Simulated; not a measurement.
Reaction (cleavage of the B–Si bond): `B[Si@@H]1C[C@H]1F` + `OBF` → `BOBF` + `FC1C[SiH2]1`

Gas-phase electronic energies from the program, PBE0-D4/def2-TZVP geometries. CCSD(T)/CBS is the MP2 limit (def2-TZVPP, def2-QZVPP) plus CCSD(T) − MP2 in def2-TZVPP, frozen cores. This one scheme is used for every species. Functionals use def2-TZVPP. B3LYP here is the variant with VWN-RPA as its local correlation; programs differ in this. Each species was taken in one conformer, which may not be the lowest.

| level | ΔE (kJ/mol) |
| --- | --- |
| PBE0-D4 | -99.3 |
| B3LYP-D4 | -109.9 |
| B2PLYP | -115.2 |
| HF/def2-TZVPP | -146.4 |
| MP2/def2-QZVPP | -117.9 |
| HF/CBS(def2) | -148.5 |
| MP2/CBS(def2) | -117.7 |
| CCSD/CBS(def2) | -119.2 |

(1) What does CCSD(T)/CBS give? (Best estimate.)

Largest T1 diagnostic among the species: 0.017.

## Answers

(1) Computed: -112.9 kJ/mol. The listed levels differ from it by 13.6, 3.0, -2.3, -33.5, -5.0, -35.6, -4.8, -6.3 kJ/mol.

From PBE to PBE0 (25 % exact exchange), in def2-TZVPP and without D4, ΔE moves by −13.7 kJ/mol. In def2-TZVPP, CCSD(T) changes the Hartree–Fock value by +34.6 kJ/mol (the triples alone add +6.3 kJ/mol) and MP2 changes it by +29.8 kJ/mol.

CCSD(T)/CBS has its own doubt, a few kJ/mol and more with outer-core shells, so smaller differences from it don't rank the levels.

Wall times of runs on species here (5 to 11 atoms): PBE0-D4/def2-TZVPP single point (4 runs), 1.6 to 3.1 s each on 2 to 4 threads; CCSD(T)/def2-QZVPP single point, 80 s on 2 threads. The processor was Arm Neoverse V1 (where recorded). Some hosts were shared, so the times are rough. The program was a development build.
